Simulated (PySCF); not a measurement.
# How methods differ on the excitation energy of At²⁺

At²⁺ [Xe] 4f14 5d10 6s2 6p3 (4S) → At²⁺ [Xe] 4f14 5d10 6s1 6p3 6d1 (6D), as a difference of total energies. Computed with PySCF 2.14 in aug-cc-pVQZ-DK3 (10s9p7d4f2g, 118 functions), with the spin-free X2C one-electron Hamiltonian (Gaussian nucleus). Correlated levels: valence: [Xe] 4f14 5d10 frozen. The calculations carry no spin-orbit coupling.

```tsv
method	excitation energy (eV)
UHF	22.893
MP2 (valence)	23.861
SCS-MP2 (valence)	24.216
CCSD (valence)	23.936
CCSD(T) (valence)	23.970
```

Question: How much does correlation contribute at CCSD(T) (valence)?

Answer: 23.970 − (22.893) = 1.077 eV, measured against UHF.

Spin-orbit coupling is strong in these open shells (close to jj coupling). The scalar numbers leave it out and a first-order estimate fails, so it can dominate the gap to the real levels.

The promoted electron is Rydberg-like, and one or two diffuse shells describe it only roughly, which tends to raise the upper state.
